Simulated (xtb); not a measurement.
BeCl, charge +1, quintet, at a GFN2-xTB geometry of the parent state (such geometries of metal compounds can be far from the true shape) (a higher spin typed on purpose: for a closed-shell molecule this is an excited state); GFN0-xTB in xtb 6.7.1.

The xtb input:
```
$ xtb mol.xyz --gfn 0 --chrg 1 --uhf 4 --json

# file mol.xyz
2

Be    -0.00000000    -0.00000000    -1.34550453
Cl     0.00000000     0.00000000     0.31658930
```

Output, abridged:

```
   ID    Z sym.   atoms
    1    4 Be     1
    2   17 Cl     2

           -------------------------------------------------
          |                Calculation Setup                |
           -------------------------------------------------

           -------------------------------------------------
          |                 G F N 0 - x T B                 |
           -------------------------------------------------

          ...................................................
          :                      SETUP                      :
          :.................................................:
          :  # basis functions                  14          :
          :  # atomic orbitals                  13          :
          :  # shells                            5          :
          :  # electrons                         8          :
          :  electronic temp.          300.0000000     K    :
          :  accuracy                    1.0000000          :
          :  -> integral cutoff          0.2500000E+02      :
          :  -> integral neglect         0.1000000E-07      :
          ...................................................

         :::::::::::::::::::::::::::::::::::::::::::::::::::::
         ::                     SUMMARY                     ::
         :::::::::::::::::::::::::::::::::::::::::::::::::::::
         :: total energy              -2.817268325233 Eh    ::
         :: gradient norm              0.161785669314 Eh/a0 ::
         :: HOMO-LUMO gap              0.000000000000 eV    ::
         ::.................................................::
         :: H0 energy                 -4.320182097102 Eh    ::
         :: repulsion energy           0.021794191388 Eh    ::
         :: electrostat energy         1.481296194639 Eh    ::
         :: -> Gsolv                   0.000000000000 Eh    ::
         ::    -> Gsasa                0.000000000000 Eh    ::
         ::    -> Gshift               0.000000000000 Eh    ::
         :: dispersion energy         -0.000176614157 Eh    ::
         :: short-range corr.          0.000000000000 Eh    ::
         :: add. restraining           0.000000000000 Eh    ::
         :: total charge               1.000000000000 e     ::
         :::::::::::::::::::::::::::::::::::::::::::::::::::::

           -------------------------------------------------
          |                Property Printout                |
           -------------------------------------------------

    * Orbital Energies and Occupations

         #    Occupation            Energy/Eh            Energy/eV
      -------------------------------------------------------------
         1        2.0000           -0.9726480             -26.4671
         2        1.9434           -0.4757900             -12.9469
         3        1.0283           -0.4697592             -12.7828
         4        1.0283           -0.4697592             -12.7828
         5        1.0000           -0.3437682              -9.3544
         6        0.5000           -0.1385926              -3.7713 (HOMO)
         7        0.5000           -0.1385926              -3.7713 (LUMO)
         8                         -0.0686606              -1.8684
         9                         -0.0655184              -1.7828
        10                         -0.0655184              -1.7828
        11                         -0.0094160              -0.2562
        12                         -0.0094160              -0.2562
        13                          0.7092875              19.3007
      -------------------------------------------------------------
                  HL-Gap            0.0000000 Eh            0.0000 eV
             Fermi-level            0.0000000 Eh            0.0000 eV

     #   Z          covCN         q      C6AA      α(0)
     1   4 Be       0.765     0.708    81.405    24.682
     2  17 Cl       0.765     0.292    88.976    14.418

 Mol. C6AA /au·bohr⁶  :        319.446741
 Mol. C8AA /au·bohr⁸  :      13766.536464
 Mol. α(0) /au        :         39.099614

Wiberg/Mayer (AO) data.
largest (>0.10) Wiberg bond orders for each atom

 ---------------------------------------------------------------------------
     #   Z sym  total        # sym  WBO       # sym  WBO       # sym  WBO
 ---------------------------------------------------------------------------
     1   4 Be   0.766 --     2 Cl   0.766
     2  17 Cl   0.766 --     1 Be   0.766
 ---------------------------------------------------------------------------

Topologies differ in total number of bonds
Writing topology from bond orders to xtbtopo.mol

 dipole moment from electron density (au)
     X       Y       Z
  -0.0000  -0.0000   1.2862  total (Debye):    3.269

           -------------------------------------------------
          | TOTAL ENERGY               -2.817268325233 Eh   |
          | GRADIENT NORM               0.161785669314 Eh/α |
          | HOMO-LUMO GAP               0.000000000000 eV   |
           -------------------------------------------------

normal termination of xtb
```
